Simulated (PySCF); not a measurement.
Job file and geometry (Å, from GFN2-xTB) of an NMR shielding run on SMILES CCCC=[Se], C4H8Se, GIAO PBE0/pcSseg-1 NMR shielding, non-relativistic, gas phase in PySCF 2.14.0, density-fitted response routines; density fitting, a coarse starting grid and PySCF grid level 2 are the driver's defaults:

```
$ OMP_NUM_THREADS=1 python probes_run.py task.json out

{"job": {"kind": "nmr", "xc": "PBE0", "basis": "pcSseg-1"}, "charge": 0, "multiplicity": 1}
C     -1.702345    -0.330322     0.589509
C     -0.219744    -0.576043     0.348712
C      0.463400     0.645979    -0.250746
C      1.908799     0.479945    -0.528266
Se     2.887644    -0.942326    -0.226408
H     -2.169534    -1.215962     1.011981
H     -1.848351     0.496424     1.281808
H     -2.207937    -0.089095    -0.343278
H     -0.091379    -1.422080    -0.329742
H      0.271251    -0.831611     1.290152
H      0.345374     1.506621     0.419460
H     -0.028943     0.927752    -1.189835
H      2.387377     1.351204    -0.969668
```

Problem. What does the program print?

Solution. 
```
coarse grid: 47832 points
cycle   1  E = -2557.9702148126  dE = -6.038e-01  |g| = 7.037e-01  |ddm| = 3.290e+00
cycle   2  E = -2557.9589187731  dE =  1.130e-02  |g| = 5.003e-01  |ddm| = 7.784e-01
cycle   3  E = -2557.9908925982  dE = -3.197e-02  |g| = 2.709e-01  |ddm| = 6.506e-01
cycle   4  E = -2558.0096242915  dE = -1.873e-02  |g| = 8.906e-02  |ddm| = 3.240e-01
cycle   5  E = -2558.0114787822  dE = -1.854e-03  |g| = 1.660e-02  |ddm| = 1.076e-01
cycle   6  E = -2558.0115635303  dE = -8.475e-05  |g| = 2.197e-03  |ddm| = 2.244e-02
cycle   7  E = -2558.0115647970  dE = -1.267e-06  |g| = 6.989e-04  |ddm| = 2.987e-03
final grid: 100888 points
cycle   8  E = -2558.0115127491  dE =  6.745e-08  |g| = 9.808e-04  |ddm| = 2.109e-03
cycle   9  E = -2558.0115121928  dE =  5.563e-07  |g| = 1.743e-03  |ddm| = 2.537e-03
cycle  10  E = -2558.0115129627  dE = -7.699e-07  |g| = 3.348e-04  |ddm| = 1.899e-03
cycle  11  E = -2558.0115129933  dE = -3.061e-08  |g| = 1.773e-05  |ddm| = 3.177e-04
cycle  12  E = -2558.0115129934  dE = -9.913e-11  |g| = 3.638e-06  |ddm| = 3.053e-05
converged SCF energy = -2558.0115129934

GIAO shielding tensors (ppm)
atom      isotropic    diamagn.    paramagn.     s11        s22        s33       span
  0 C      171.400     245.894     -74.495    162.206    164.298    187.694     25.488
  1 C      160.835     247.553     -86.718    157.889    159.253    165.364      7.474
  2 C      124.400     250.606    -126.206     84.901    134.271    154.028     69.127
  3 C     -109.766     254.302    -364.069   -315.582   -159.963    146.246    461.828
  4 Se    -795.971    2998.817   -3794.787  -4214.328   -390.230   2216.645   6430.973
  5 H       30.282      28.496       1.786     25.452     28.061     37.334     11.882
  6 H       30.741      29.654       1.087     26.721     28.565     36.938     10.217
  7 H       30.760      29.777       0.983     26.720     28.607     36.951     10.231
  8 H       29.720      31.208      -1.489     24.223     30.611     34.326     10.103
  9 H       29.697      31.123      -1.425     24.200     30.553     34.339     10.139
 10 H       28.348      31.093      -2.745     25.029     27.651     32.365      7.337
 11 H       28.338      31.284      -2.946     24.977     27.700     32.337      7.360
 12 H       18.885      28.268      -9.383     11.864     18.791     25.998     14.134
```

Relativistic effects, spin–orbit coupling among them, are left out; they matter for Se and for the light atoms bonded to it.

Size and cost of the density-fitted run: 149 basis functions, 12 s wall time on 1 thread of an AMD EPYC 9R14, shared host; peak memory 0.82 GiB.
